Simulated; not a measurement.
PBE exchange is replaced step by step with exact exchange (0 % is PBE, 25 % PBE0; no dispersion term), basis def2-SVP. System: WO2(SMe)2 (C2H6O2S2W). Total charge 0; singlet. Geometry: r2SCAN-D4/def2-SVP.

Geometry of the singlet:

```xyz
13

W     1.388    0.411   -0.864
O     2.797    0.615   -1.823
O     0.999    1.818    0.050
S     1.791   -1.314    0.659
C     0.589   -0.911    1.991
H     0.752    0.113    2.354
H     0.775   -1.628    2.802
H    -0.446   -1.029    1.643
S    -0.392   -0.007   -2.318
C    -1.839    0.421   -1.266
H    -2.038   -0.378   -0.538
H    -2.700    0.511   -1.941
H    -1.674    1.377   -0.749
```

In the def2 sets W takes a core potential; there is no spin–orbit coupling.

```json
{"exact exchange (%)": "0", "HOMO (eV)": "-6.32", "LUMO (eV)": "-2.97", "gap (eV)": "3.35"}
{"exact exchange (%)": "15", "HOMO (eV)": "-7.04", "LUMO (eV)": "-2.64", "gap (eV)": "4.40"}
{"exact exchange (%)": "25", "HOMO (eV)": "-7.52", "LUMO (eV)": "-2.41", "gap (eV)": "5.11"}
{"exact exchange (%)": "40", "HOMO (eV)": "-8.26", "LUMO (eV)": "-2.05", "gap (eV)": "6.21"}
```

**Question.** Estimate the row for 10 %.

**Answer.** 
| exact exchange (%) | HOMO (eV) | LUMO (eV) | gap (eV) |
| --- | --- | --- | --- |
| 10 | -6.80 | -2.75 | 4.05 |

Timing: 5 timed runs behind this (inputs of 13 atoms) took 3.3 to 5.5 s of wall time each (median 4.4 s), on 2 threads of AMD EPYC 7R13. Launch command: `dft run in.yaml --threads 2 --pin off --events-out ev --progress --plain --max-ram 32768MiB --backend cpu`. The hosts were shared, so the times are rough. The program was a development build.
